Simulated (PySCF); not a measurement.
Gas-phase XPS of `C#CBBr`, computed

C2H2BBr.
Geometry (PBE0-D3(BJ)/def2-SVP, Å), atoms numbered from 1 in this order:
```
atom  x, y, z in Å
C1     1.6615   -0.0577   -0.0291
C2     0.4470    0.0454   -0.0035
B3    -1.0536    0.1983    0.0268
Br4   -2.1718   -1.3316   -0.1410
H5     2.7332   -0.1507   -0.0523
H6    -1.5925    1.2658    0.1540
```

Computed with delta-SCF UKS SCAN, pcX-2 on the ionised atom, pcseg-1 elsewhere, spin-free X2C in PySCF. Vertical ΔSCF values, vacuum level as zero.

Give the core binding energies atom by atom.

| atom(s) | bonded to | level | binding energy (eV) | above the level's lowest (eV) | count |
| --- | --- | --- | --- | --- | --- |
| B3 | Br, C and H | B 1s | 197.37 | 0.00 | 1 |
| C2 | C (triple bond) and B | C 1s | 290.92 | 0.00 | 1 |
| C1 | C (triple bond) and H | C 1s | 291.11 | +0.19 | 1 |

The 2 C 1s values lie within 0.19 eV of each other; Gaussian lines of 0.5 eV full width would blend them into one maximum.

Which effective nuclear charge Zeff reproduces each element's mean 1s value in the hydrogen-like formula E = 13.606 eV × Zeff²?

B (Z = 5): mean 197.4 eV, Zeff = 3.81, Z − Zeff = 1.19; C (Z = 6): mean 291.0 eV, Zeff = 4.62, Z − Zeff = 1.38. Means run over the listed sites, weighted by atom count.

What is the longest wavelength that can ionise B 1s of B3 vertically?

λ = hc/E = 12398.42 eV Å / 197.37 eV = 62.818 Å.

Spin contamination (⟨S²⟩ against 0.75 for a pure doublet) is marked for C 1s of C1 (0.87), C 1s of C2 (0.86) and B 1s of B3 (0.89), which makes these values less certain. No level of bromine is listed. Isolated species at its PBE0-D3(BJ)/def2-SVP geometry, gas phase.

The PySCF run behind this (6 atoms in its input) took 14 s on one thread of Arm Neoverse N1, with a peak memory of 0.37 GiB. The host was shared with other jobs.
